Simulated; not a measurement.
A set of 12 reactions (isomerisation), with CCSD(T)/CBS values in kJ/mol:

```csv
reaction,ΔE
`CO/C=C/N` → `C=NC(C)O`,-50.2
`COCS[SiH3]` → `OCC[SiH2]S`,-89.1
`Oc1cccc(O)c1` → `Oc1ccccc1O`,-1.6
`C[BH][AlH][F]` → `FC[BH][AlH2]`,270.4
`BC[SiH](C)Cl` → `CC([SiH3])BCl`,62.1
`O[SiH](O)C[SiH2]Cl` → `CO[SiH](Cl)O[SiH3]`,3.4
`C[SiH]1CN1` → `N/C=C/[SiH3]`,1.9
`C=C(F)BC` → `B/C(C)=C/F`,28.0
`Cl[SiH]1CN1` → `C=N[SiH2]Cl`,-62.7
`[AlH2][NH][SiH2]O[SiH3]` → `[NH2][Al]([SiH3])[SiH2]O`,179.0
`[CH3][AlH][O]CS` → `[AlH2][CH2]OCS`,258.4
`C=CN[SiH2]Cl` → `CN(C)[Si]Cl`,35.5
```

Gas-phase electronic energies from the program, PBE0-D4/def2-TZVP geometries. CCSD(T)/CBS is the MP2 limit (def2-TZVPP, def2-QZVPP) plus CCSD(T) − MP2 in def2-TZVPP, frozen cores. Double bonds are as drawn, so ΔE can hold a change between cis and trans. DFT in def2-TZVPP. B3LYP here is the variant with VWN-RPA as its local correlation; programs differ in this. One conformer a species, not always the lowest. Close contacts that the SMILES don't draw, and that count in the energies: Al···F 2.14 Å in `FC[BH][AlH2]`; S···Al 2.56 Å in `[CH3][AlH][O]CS`.

(1) Give the mean, mean absolute and largest difference (level minus CCSD(T)/CBS, kJ/mol) for: PBE0-D4, B3LYP-D4, ωB97X-V, ωB97M-V, B2PLYP, B3LYP, HF/def2-TZVPP, MP2/def2-TZVPP, CCSD(T)/def2-TZVPP, MP2/def2-QZVPP, SCS-MP2/def2-QZVPP, HF/CBS(def2), MP2/CBS(def2), CCSD/CBS(def2). (Best estimate.)

The largest T1 diagnostic in the set is 0.013, for `[NH2][Al]([SiH3])[SiH2]O` (customary mark 0.02).

CCSD(T)/CBS is a level of theory with its own doubt, and the functionals carry their triple-zeta basis error, so these figures describe this set and don't rank the functionals.

Results:

(1) Computed: 
```tsv
level	mean	mean absolute	largest
PBE0-D4	-1.0	8.3	-32.5
B3LYP-D4	-2.5	6.6	-14.4
ωB97X-V	-0.9	4.6	-13.8
ωB97M-V	0.5	4.5	-13.0
B2PLYP	-0.8	4.5	-11.3
B3LYP	-2.7	7.8	-16.5
HF/def2-TZVPP	-2.6	18.9	-43.6
MP2/def2-TZVPP	2.8	5.1	17.1
CCSD(T)/def2-TZVPP	-2.3	2.8	-5.9
MP2/def2-QZVPP	4.4	6.2	18.8
SCS-MP2/def2-QZVPP	1.5	5.2	23.3
HF/CBS(def2)	-1.9	19.7	-47.0
MP2/CBS(def2)	5.1	6.9	17.6
CCSD/CBS(def2)	0.4	2.3	5.3
```

Wall-clock times of runs on species here (8 to 14 atoms): PBE0-D4/def2-TZVPP single point (24 runs), 1.1 to 11 s each on 2 to 4 threads, plus one NVIDIA H100 GPU for 4 of the runs; wB97X-V/def2-TZVPP single point (24 runs), 2.8 to 17 s each on 2 to 4 threads, plus one NVIDIA H100 GPU for 4 of the runs; MP2/def2-QZVPP single point (24 runs), 3.6 to 45 s each on 2 to 4 threads, plus one NVIDIA H100 GPU for 4 of the runs; CCSD(T)/def2-TZVPP single point (24 runs), 6 s to 6.5 min each on 2 to 4 threads, plus one NVIDIA H100 GPU for 4 of the runs. They ran on various AMD EPYC, Arm Neoverse and Intel Xeon processors (where recorded). Some hosts and some GPUs were shared, and the program was a development build.
